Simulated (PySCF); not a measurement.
C6H15N, charge -1, doublet, at the geometry of the source list (a state made from the parent by changing its charge; the spin is typed, not shown lowest) (in this run its highest filled SCF level lies above zero, so its values depend strongly on the basis, on diffuse functions most of all). Base run: PySCF with B3LYP/STO-3G.

Here is a job for PySCF.
```python
from pyscf import gto, scf, dft

mol = gto.M(
    atom='''
C    -1.63280000    2.00740000   -0.07850000
C    -0.53900000    1.21580000   -0.78680000
N     0.27560000    0.42480000    0.12060000
C    -0.46420000   -0.53370000    0.92190000
C    -1.15730000   -1.67550000    0.16420000
C     1.43080000   -0.12360000   -0.57030000
C     2.44520000   -0.76550000    0.36970000
H    -1.21380000    2.53510000    0.77460000
H    -2.05410000    2.73550000   -0.76830000
H    -2.43850000    1.36360000    0.26460000
H    -0.98980000    0.60180000   -1.58830000
H     0.13710000    1.92760000   -1.27090000
H     0.23150000   -0.95860000    1.64710000
H    -1.21220000    0.02310000    1.48840000
H    -0.43330000   -2.27640000   -0.38070000
H    -1.88830000   -1.28700000   -0.54060000
H    -1.67270000   -2.31900000    0.87260000
H     1.14470000   -0.84960000   -1.35370000
H     1.91850000    0.71640000   -1.07510000
H     2.08750000   -1.71390000    0.76200000
H     3.36980000   -0.95250000   -0.17220000
H     2.65550000   -0.09580000    1.19980000
''',
    basis='sto-3g',
    charge=-1,
    spin=1,
    verbose=4,
)

mf = dft.UKS(mol)
mf.xc = 'b3lyp'
mf.kernel()
```

Each row names what was changed in the base input (with any setting that the change needs).

```tsv
change	ΔE vs base (mEh)	fitting functions
base	0.000	-
auxbasis = autoaux	-9.806	567
auxbasis = cc-pvtz-ri	-1.865	1017
only_dfj = on; auxbasis = def2-universal-jfit	-3.267	508
auxbasis = even-tempered beta=3.0	-19.943	276
auxbasis = cc-pvdz-jkfit	-0.355	835
auxbasis = def2-tzvp-ri	-1.634	757
auxbasis = even-tempered beta=2.0	-9.735	425
auxbasis = even-tempered beta=1.6	-9.386	598
auxbasis = cc-pvtz-jkfit	-0.271	1003
```

A fitting set is made for a task (jfit for Coulomb, jkfit for Coulomb and exchange, ri for correlation) and for a family of orbital bases.

Open shells are given as the SCF converged; they aren't shown to be the lowest states, and a large step between rows can be another state.
